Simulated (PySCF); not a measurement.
Finite-field polarisability of Ne⁺ (neon, charge +1)

[He] 2s2 2p5, 2P determinant. Calculation: PySCF 2.14, in aug-cc-pVQZ-DK; scalar relativity by spin-free X2C-1e. Frozen: 1s2. Energy changes in a uniform field (μhartree):

```tsv
axis	F (au)	HF	MP2	CCSD	CCSD(T)
x	0.012	-94.326	-98.358	-97.970	-98.372
x	0.024	-377.336	-393.473	-391.922	-393.532
y	0.013	-102.406	-108.266	-107.870	-108.478
y	0.026	-409.731	-433.196	-431.611	-434.049
```

By symmetry the remaining axis equals y.

(1) Derive α along x at CCSD(T) from the two fields.

(2) And the mean polarisability at each level?

Answers

(1) With ΔE = −αF²/2 − γF⁴/24, α = −(16 ΔE(F) − ΔE(2F))/(6F²) = 1.366 bohr³.

(2) The components xx, yy, zz at CCSD(T) are 1.366, 1.284, 1.284, the third axis being equal by symmetry to one of the two computed. Means: HF 1.245, MP2 1.309, CCSD 1.305, CCSD(T) 1.311 bohr³.
